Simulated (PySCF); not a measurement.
Isomers C₇H₃F₃:

A. `InChI=1S/C7H3F3/c1-3-5-4(2)6(5)7(8,9)10/h1H,2H2`
B. SMILES C#C/C=C(\F)C#CC(F)F
C. `InChI=1S/C7H3F3/c1-3-6(4-2)5-7(8,9)10/h1-2,5H`
D. SMILES C#CC#CCC(F)=C(F)F
E. SMILES C#C/C=C/C#CC(F)(F)F

Spectrum 1. 13C{1H} NMR (computed): δ 136.9 (CH), 127.2 (CH), 124.8 (C), 101.9 (CH), 92.7 (C), 92.2 (C), 85.9 (C).

Spectrum 2. 13C{1H} NMR (computed): δ 140.6 (C), 137.9 (C), 128.1 (C), 124.0 (C), 118.4 (CH), 72.6 (C), 71.8 (CH2).

Spectrum 3. 13C{1H} NMR (computed): δ 160.8 (C), 110.3 (CH), 110.2 (CH), 105.9 (CH), 97.3 (C), 88.3 (C), 79.3 (C).

Spectrum 4. 13C{1H} NMR (computed): δ 167.3 (C), 135.5 (C), 75.6 (C), 75.6 (C), 73.7 (C), 73.4 (CH), 22.1 (CH2).

Spectrum 5. 13C{1H} NMR (computed): δ 146.4 (CH), 132.3 (C), 122.3 (C), 102.6 (CH), 94.7 (CH), 83.9 (C), 81.0 (C).

[PySCF: coordinates at the GFN2-xTB level; σ from GIAO-PBE0/pcSseg-1; in vacuum; equivalent nuclei averaged; one computed conformer; no relativistic terms]

Chemical shifts δ = σref − σ; TMS for 13C (186.93 ppm), all at this level. Splittings of carbon signals by F and P are missing where no couplings were computed. Shifts are as computed. Against solution values, carbons near 30 ppm lie about +3 ppm off and those near 130 ppm about +5 ppm. Of 1211 compounds with measured shifts, 218 miss one by over three times the rms of a fit or turn the order of signals round; such compounds aren't used in these exercises.

Question: Match each spectrum to its structure.

Answer: 1–E, 2–A, 3–B, 4–D, 5–C.

- Spectrum 1 (E): 7 13C signals; δC 136.9 is an alkene CH; δC 127.2 is an alkene CH.
- Spectrum 2 (A): 7 13C signals; δC 140.6 is a fully substituted alkene carbon; δC 137.9 is a fully substituted alkene carbon.
- Spectrum 3 (B): 7 13C signals; δC 160.8 is a fully substituted alkene carbon; δC 110.3 is an alkene CH.
- Spectrum 4 (D): 7 13C signals; δC 135.5 is a fully substituted alkene carbon; δC 75.6 is an alkyne carbon.
- Spectrum 5 (C): 7 13C signals; δC 146.4 is an alkene CH; δC 132.3 is a CF3 carbon.

Run times: 5 timed runs behind this (PBE0/pcSseg-1 NMR shielding; inputs of 13 atoms) needed 22 to 51 s of wall time each (median 47 s), on one thread of Arm Neoverse N1 or Intel Xeon 6975P-C (where recorded). Some hosts were shared, so the times are rough.
